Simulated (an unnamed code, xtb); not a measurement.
C4H4ClNS2: 12 structures ranked

12 gas-phase structures of C4H4ClNS2, from a drawn sample of its isomers (lower ones may exist). Each was relaxed with GFN2-xTB; where two conformers were screened, the lower at r2SCAN-D4/def2-SVP//GFN2-xTB is listed:

A. `CSc1cc(Cl)sn1`, a singlet
B. `Cc1nsc(S)c1Cl`, a singlet
C. `CSc1sncc1Cl`, a singlet
D. `SCc1nscc1Cl`, a singlet
E. `CSc1cnc(Cl)s1`, a singlet
F. `CSc1nscc1Cl`, a singlet
G. `CSc1scnc1Cl`, a singlet
H. `CSc1ncc(Cl)s1`, a singlet
I. `CSc1ncsc1Cl`, a singlet
J. `SCc1cc(Cl)sn1`, a singlet
K. `CSc1nc(Cl)cs1`, a singlet
L. `CSc1csnc1Cl`, a singlet

**Question.** Make a reasoned guess at their ranking by r2SCAN-D4/def2-SVP//GFN2-xTB single-point energy.

**Answer.** Calculated order at r2SCAN-D4/def2-SVP//GFN2-xTB: K (0.000), B (0.036), H (0.144), G (0.193), E (0.219), I (0.233), D (0.254), F (0.261), A (0.299), J (0.316), L (0.388), C (0.491) eV. Less than 1 kcal/mol parts K and B; G and E; E and I; I and D; D and F; F and A; A and J, so the order within those pairs means little. CCSD(T)/def2-SVP + ΔMP2/def2-TZVPP after further relaxation puts B lowest instead.

Energies above the lowest of each column, in eV; the last columns are at r2SCAN-D4/def2-SVP geometries and were run for some of them only (a dash: not run or not comparable):

```csv
structure,GFN2-xTB,HF/STO-3G,r2SCAN-D4/def2-SVP//GFN2-xTB,r2SCAN-D4/def2-SVP,CCSD(T)/def2-SVP + ΔMP2/def2-TZVPP
K,0.115,0.000,0.000,0.000,0.056
B,0.000,0.245,0.036,0.025,0.000
H,0.224,0.105,0.144,0.145,0.206
G,0.357,0.272,0.193,0.147,0.161
E,0.336,0.239,0.219,0.212,0.255
I,0.288,0.235,0.233,0.232,–
D,0.167,0.683,0.254,–,–
F,0.199,0.277,0.261,–,–
A,0.265,0.332,0.299,–,–
J,0.255,0.740,0.316,–,–
L,0.374,0.478,0.388,–,–
C,0.458,0.477,0.491,–,–
```

CCSD(T)/def2-SVP + ΔMP2/def2-TZVPP puts B lowest of those it was run on; HF/STO-3G picks K, r2SCAN-D4/def2-SVP//GFN2-xTB picks K, r2SCAN-D4/def2-SVP picks K. CCSD(T)/def2-SVP + ΔMP2/def2-TZVPP orders those it was run on as B (0.000), K (0.056), G (0.161), H (0.206), E (0.255) eV. Flexible structures stand in one conformer each, not always the lowest. Frequencies (GFN2-xTB) were run for B, E, G, H, K alone. ΔMP2 is the change of the MP2 energy from the smaller to the larger basis.

Over these structures GFN2-xTB departs from r2SCAN-D4/def2-SVP//GFN2-xTB by 0.074 eV on average once a common shift is removed. The r2SCAN-D4/def2-SVP//GFN2-xTB energy: about 2.1 s on a shared host (unnamed code, xtb 6.7.1).

Hardware for the timed runs behind this: 4 threads of Arm Neoverse V2. The machines were shared with other jobs. The unnamed code was a development build.
